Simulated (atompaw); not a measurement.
Plane-wave convergence, PAW (atompaw) potential for As

atompaw 4.2.0.5 input, output lines left out:

```
As 33
GGA-PBE scalarrelativistic loggrid 1500 logderivrange -5 5 251
4 4 3 0 0 0
4 1 2.5
0 0 0
c
c
c
v
c
c
v
v
2
2.15 1.95 1.75 1.15
y
2.35
n
y
0.4
n
y
-2.8
n
custom polynom vanderbiltortho sinc
bessel
1.55
2.15
2.15
2.15
1.25
1.25
```

The pseudo-atom Hamiltonian at the reference potential is diagonalised in spherical Bessel functions j_l(qr) that vanish at 20 bohr, with q² up to the cutoff. All-electron valence levels (Ry): 4s -1.3774, 4p -0.6683, 3d -3.3271.

Task: How do the lowest levels (Ry) of each channel move with the cutoff, and are there ghosts?

Result:

| cutoff (Ry) | s #1 | p #1 | d #1 | d #2 | f #1 | Σ f·Δε (mRy) |
| --- | --- | --- | --- | --- | --- | --- |
| 8 | -1.3564 | -0.6671 | -0.0854 | 0.0089 | 0.0351 | 32462.4 |
| 21 | -1.3760 | -0.6683 | -1.3984 | -0.0453 | 0.0351 | 19289.6 |
| 45 | -1.3773 | -0.6683 | -3.2601 | -0.0572 | 0.0351 | 670.3 |
| 70 | -1.3774 | -0.6683 | -3.3228 | -0.0576 | 0.0351 | 43.4 |
| 120 | -1.3774 | -0.6683 | -3.3268 | -0.0576 | 0.0351 | 2.9 |
| 230 | -1.3774 | -0.6683 | -3.3271 | -0.0576 | 0.0351 | 0.2 |
| 400 | -1.3774 | -0.6683 | -3.3271 | -0.0576 | 0.0351 | 0.0 |

Result: no extra level below or beside the all-electron valence levels (s, p, d, f tested); 10 mRy is reached at 100 Ry and 1 mRy at 180 Ry.

Time and hardware: the atompaw run behind this needed 3 s of wall time on one thread (processor not recorded).
